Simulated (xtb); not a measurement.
ClTl, charge -2, singlet, geometry from GFN2-xTB of the parent state (such geometries of metal compounds can be far from the true shape) (a state made from the parent by changing its charge).

xtb was given this input:
```
$ xtb mol.xyz --gfn 2 --chrg -2 --uhf 0 --json

# file mol.xyz
2

Tl    -0.00000000    -0.00000000    -0.47641043
Cl     0.00000000     0.00000000     2.26995558
```

Estimate the HOMO-LUMO gap that GFN2-xTB (xtb) returns for this input.

0.00 eV. The two highest electrons are spread evenly over a degenerate pair of orbitals, one in each, so this is not a true closed-shell singlet, and Hund's rule would favour a triplet. The pair lies at +3.6 eV, a sign that the free dianion would not hold these electrons.

What total energy does GFN2-xTB give?

-6.2313 Eh
